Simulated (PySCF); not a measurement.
Computed structure and properties of [Hf(Cp)Cl2]+

System: [Hf(Cp)Cl2]+ (singlet); start: template (C1). Method: PySCF 2.14.0, RKS PBE0, Hf def2-SVP with ECP60, C def2-SVP, H def2-SVP, Cl def2-SVP; non-relativistic Hamiltonian with scalar-relativistic core potentials where named; density fitting; no spin-orbit coupling.

Input of the relaxation:

```python
mol = gto.M(atom='''
Hf    -0.00000    -0.00000    -0.05523
C      1.16880     0.31320     1.90077
C      0.06330     1.20830     1.90077
C     -1.12960     0.43360     1.90077
C     -0.76150    -0.94030     1.90077
C      0.65900    -1.01480     1.90077
H      2.22160     0.59530     1.95077
H      0.12040     2.29680     1.95077
H     -2.14720     0.82420     1.95077
H     -1.44740    -1.78740     1.95077
H      1.25270    -1.92890     1.95077
Cl     1.76150    -0.00000    -1.62913
Cl    -1.76150    -0.00000    -1.62913''',
    basis={'Hf': 'def2-SVP', 'C': 'def2-SVP', 'H': 'def2-SVP', 'Cl': 'def2-SVP'},
    ecp={'Hf': 'def2-SVP'},
    charge=1, spin=0)
mf = dft.RKS(mol, xc='PBE0')
mf.grids.atom_grid = (50, 194)
mf = mf.density_fit()  # fitting sets: Hf def2-universal-JKFIT, C def2-universal-JKFIT, H def2-universal-JKFIT, Cl def2-universal-JKFIT
mf.conv_tol = 1e-08; mf.max_cycle = 55
mf.kernel(dm0)  # dm0: converged density of the start geometry
# quasi-Newton relaxation in Cartesian coordinates to a largest gradient under 0.00045 Eh/bohr, steps kept in the point group
```

Run from Python with OMP_NUM_THREADS=4; the lines above give its settings. Where DIIS fails, smearing, a level shift and second-order steps follow.
It took 5.9 min on 4 threads of AMD EPYC (Zen 3), with other jobs on the host, from the converged density of the start.

Course of the relaxation:

```
step  energy above end (eV)  largest force component within the symmetry (eV/Å)
   0                 0.7523                                               6.730
   1                 0.3782                                               3.971
   2                 0.1243                                               0.803
   3                 0.0800                                               0.209
   4                 0.0633                                               0.259
   5                 0.0540                                               0.310
   6                 0.0433                                               0.210
   7                 0.0349                                               0.091
  13                -0.0002                                               0.057
  14                -0.0004                                               0.046
  15                -0.0005                                               0.037
  16                -0.0003                                               0.028
  17                -0.0002                                               0.013
  18                 0.0000                                               0.005
```
(The steps between are left out.)

Relaxed geometry (C1):

```xyz
13

Hf    0.0012    0.1864   -0.2335
C     1.1707    0.3448    1.9316
C     0.0627    1.2344    1.9777
C    -1.1323    0.4621    1.9389
C    -0.7643   -0.8983    1.8135
C     0.6630   -0.9709    1.8045
H     2.2259    0.6229    1.9556
H     0.1193    2.3218    2.0789
H    -2.1533    0.8473    1.9709
H    -1.4515   -1.7454    1.7620
H     1.2595   -1.8842    1.7483
Cl    1.9397   -0.2671   -1.4023
Cl   -1.9405   -0.2537   -1.4017
```

```json
{"contact": "Hf1–C6 (Cp)", "Å": "2.435"}
{"contact": "Hf1–Cl12 (Cl)", "Å": "2.309"}
{"contact": "Hf1–Cl13 (Cl)", "Å": "2.308"}
```

On the finer grid (75, 302):

The HOMO is -12.64 eV and the LUMO is -8.27 eV. The dipole about the centre of mass is 4.28 D and the set of Mulliken populations of Hf1 outside the core potential is s 2.43, p 6.27, d 2.08, f 0.14. The D3(BJ) dispersion energy (not in the energies) is -0.400 eV.

```csv
atom,Mulliken (e),Löwdin (e),spin (e)
Hf1,1.09,0.04,0.00
C2,-0.05,0.01,0.00
C3,-0.16,-0.01,0.00
C4,-0.06,0.01,0.00
C5,-0.10,0.01,0.00
C6,-0.11,0.01,0.00
H7,0.13,0.09,0.00
H8,0.13,0.09,0.00
H9,0.13,0.09,0.00
H10,0.13,0.09,0.00
H11,0.13,0.09,0.00
Cl12,-0.12,0.25,0.00
Cl13,-0.12,0.25,0.00
```

No frequency check is given here.

Taking off one Cp (charge -1, singlet; the rest: singlet) in vacuum, both parts rigid, costs 17.91 eV; the small basis without counterpoise inflates it. Most of it is the attraction of opposite charges; other ways to part are cheaper, and one spin state was tried for the rest.

Rigid scan of Cp along the line from its metal, all other atoms held (where the atom bridges, its other bond changes as well):

```tsv
distance to the ring centre (Å)	energy (eV)
1.84	1.274
1.94	0.508
2.04	0.114
2.14	0.000
2.24	0.090
2.34	0.325
2.54	1.059
2.84	2.407
3.24	4.062
3.74	5.418
```

Taking off one Cl (charge -1, singlet; the rest: singlet) in vacuum, both parts rigid, costs 14.60 eV; the small basis without counterpoise inflates it. Most of it is the attraction of opposite charges; other ways to part are cheaper, and one spin state was tried for the rest.

Rigid scan of Cl along the line from its metal, all other atoms held (where the atom bridges, its other bond changes as well):

(distance to Cl12 (Å), energy (eV)): (2.01, 1.278), (2.11, 0.496), (2.21, 0.113), (2.31, 0.000), (2.41, 0.073), (2.51, 0.266), (2.71, 0.864), (3.01, 1.947), (3.41, 3.308), (3.91, 4.599)

One start shape was tried, so this needn't be the lowest isomer.
